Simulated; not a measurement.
Values are calculated unless marked as measured or tabulated.
Re2+, 73 electrons, occupied as [Kr] 4d10 4f14 5s2 5p5.5 5d5 6d0.5 (fractional occupations, a model configuration). Level of theory: Dirac Kohn-Sham, LDA (Slater exchange, Perdew-Wang correlation), spin-unpolarised, spherical densities, point nucleus; open shells are shared between the two j in proportion to 2j + 1 (a radial shooting solver on a logarithmic mesh with Libxc functionals).

Radial electron density D(r) = 4 pi r^2 rho(r):

```
   r/bohr * D(r) (the largest magnitude, 137, reaches the edge; | marks zero)
 0.001273 |    *
 0.001754 |       *
 0.002415 |           *
 0.003326 |                 *
 0.004617 |                        *
 0.006358 |                                *
 0.008755 |                                       *
  0.01206 |                                          *
   0.0166 |                                        *
  0.02287 |                                     *
  0.03149 |                                        *
  0.04337 |                                                  *
  0.05972 |                                                      *
  0.08224 |                                             *
   0.1142 |                                            *
   0.1572 |                                                  *
   0.2165 |                                    *
   0.2982 |                          *
   0.4106 |                               *
   0.5655 |                     *
   0.7787 |         *
    1.072 |     *
    1.477 |  *
    2.034 |*
    2.801 *
    3.888 *
    5.354 *
    7.374 *
    10.15 *
```

D(r) has 4 maxima, at r = 0.0124, 0.0556, 0.155, 0.407 bohr, and minima at 0.0240, 0.0997, 0.289 bohr, inside which lie 2.02, 11.08, 29.92 electrons.

The calculation behind this took 0.19 s (wall time) on one thread of AMD EPYC 7R43. The host was shared, so the time is rough.
